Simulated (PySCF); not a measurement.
**NMR parameters of Ti(CH2SiMe3)2Cl2**

Ti(CH2SiMe3)2Cl2, C8H22Cl2Si2Ti.

Geometry:
| atom | x (Å) | y (Å) | z (Å) |
| --- | --- | --- | --- |
| Ti1 | -0.048 | -0.586 | -0.009 |
| C2 | -0.338 | 0.009 | 1.883 |
| Si3 | -2.151 | 0.193 | 2.416 |
| C4 | -3.218 | -1.101 | 1.560 |
| C5 | -2.254 | -0.056 | 4.280 |
| C6 | -2.734 | 1.919 | 1.962 |
| H7 | 0.172 | -0.783 | 2.466 |
| H8 | 0.212 | 0.958 | 2.020 |
| H9 | -3.256 | -0.934 | 0.472 |
| H10 | -4.250 | -1.053 | 1.941 |
| H11 | -2.836 | -2.120 | 1.732 |
| H12 | -1.924 | -1.068 | 4.562 |
| H13 | -1.620 | 0.669 | 4.813 |
| H14 | -3.290 | 0.072 | 4.634 |
| H15 | -2.160 | 2.688 | 2.504 |
| H16 | -2.618 | 2.100 | 0.883 |
| H17 | -3.797 | 2.052 | 2.219 |
| C18 | 1.846 | -0.118 | -0.469 |
| Si19 | 2.247 | -0.067 | -2.323 |
| C20 | 1.835 | 1.642 | -2.985 |
| C21 | 4.085 | -0.415 | -2.546 |
| C22 | 1.257 | -1.378 | -3.242 |
| H23 | 2.074 | 0.849 | 0.015 |
| H24 | 2.420 | -0.919 | 0.038 |
| H25 | 0.777 | 1.889 | -2.808 |
| H26 | 2.021 | 1.691 | -4.070 |
| H27 | 2.455 | 2.415 | -2.503 |
| H28 | 4.698 | 0.318 | -1.999 |
| H29 | 4.344 | -1.419 | -2.175 |
| H30 | 4.364 | -0.365 | -3.611 |
| H31 | 1.409 | -2.380 | -2.810 |
| H32 | 0.177 | -1.160 | -3.215 |
| H33 | 1.563 | -1.413 | -4.300 |
| Cl34 | -1.348 | 0.651 | -1.291 |
| Cl35 | -0.258 | -2.777 | -0.096 |

GIAO calculations in PySCF 2.14.0 with density-fitted response routines on the PBE0-D3(BJ)/def2-SVP structure: isolated species, non-relativistic, equivalent atoms averaged; basis pcSseg-1 (pcSseg-2 on Ti).

Problem. Give the isotropic shieldings (ppm) with B3LYP, PBE, PBE0.

Solution. 
```tsv
atoms	environment	B3LYP	PBE	PBE0
Ti1	Ti bonded to 2 C, 2 Cl	-1820	-1781	-1757
Cl34/Cl35	chlorine bonded to Ti	248	217	284
Si3/Si19	silicon bonded to 4 C	336.8	331.2	351.8
C2/C18	carbon bonded to Si, Ti, 2 H	61.1	69.5	67.3
C4/C5/C6/C20/C21/C22	carbon bonded to Si, 3 H	178.5	178.9	183.6
H7/H8/H23/H24	hydrogen on a carbon bonded to Si, Ti	27.63	27.27	27.48
H9/H10/H11/H12/H13/H14/H15/H16/H17/H25/H26/H27/H28/H29/H30/H31/H32/H33	hydrogen on a carbon bonded to Si	31.23	31.00	31.11
HOMO–LUMO gap (eV)	–	4.99	3.10	5.47
```

Problem. And the chemical shifts, against references computed in the same way?

Solution. 
```tsv
atoms	nucleus, reference	B3LYP	PBE	PBE0
Ti1	49Ti, TiCl4	818	793	817
Cl34/Cl35	35Cl, HCl	682	717	659
Si3/Si19	29Si, TMS	1.0	3.4	0.2
C2/C18	13C, TMS	118.1	110.5	117.1
C4/C5/C6/C20/C21/C22	13C, TMS	0.7	1.2	0.8
H7/H8/H23/H24	1H, TMS	3.75	3.92	3.79
H9/H10/H11/H12/H13/H14/H15/H16/H17/H25/H26/H27/H28/H29/H30/H31/H32/H33	1H, TMS	0.16	0.20	0.16
```

Problem. Which part of the shielding of Ti1 depends on the functional?

Solution. Diamagnetic: B3LYP 1617, PBE 1617, PBE0 1615 ppm; paramagnetic: B3LYP -3436, PBE -3398, PBE0 -3372 ppm. The diamagnetic part, set mainly by inner electrons, hardly moves; the paramagnetic part goes with low-lying magnetically allowed excitations and carries the spread.

Wall-clock times with 35 atoms in the input: B3LYP/pcSseg-1 Ti:pcSseg-2 NMR shielding, 98 s; PBE/pcSseg-1 Ti:pcSseg-2 NMR shielding, 1.8 min; PBE0/pcSseg-1 Ti:pcSseg-2 NMR shielding, 2.3 min. They ran on 2 threads of AMD EPYC 9R45. This isn't a like-for-like benchmark. The hosts were shared with other jobs, which can slow a run.
